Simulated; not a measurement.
Polarisability of the thorium ion Th3+, [Rn] 5f1, at imaginary frequency. Calculated with a radial shooting solver on a logarithmic mesh with Libxc functionals: scalar-relativistic Kohn-Sham, LDA (Slater exchange, Perdew-Wang correlation), spin-polarised, spherical densities, finite nucleus; open shells are filled with parallel spins first (spin-orbit coupling, left out, can overturn this in heavy ions); Fermi nuclear charge, rms radius 5.7848 fm. Response by self-consistent Sternheimer equations with the Hartree and adiabatic LDA kernel, the relativistic mass of each level held fixed and spin-orbit coupling left out.

w (hartree),alpha1(iw) (bohr^3)
0.00266,13.75
0.0143,13.49
0.0360,12.49
0.0697,11.11
0.118,10.14
0.186,9.534
0.280,8.977
0.413,8.223
0.605,7.094
0.892,5.558
1.35,3.832
2.12,2.290
3.59,1.159
6.94,0.4453
17.5,0.1039

Static values: alpha1 = 13.76 bohr^3 (2.038 angstrom^3; uncoupled 28.36). C6 = 82.87, triple-dipole C9 = 626.1 atomic units. One-pole (London) frequency 4 C6 / (3 alpha1^2) = 0.584 hartree, against 0.852 for minus the highest occupied eigenvalue.

The run behind this took 3.8 s of wall time on one thread (processor not recorded).
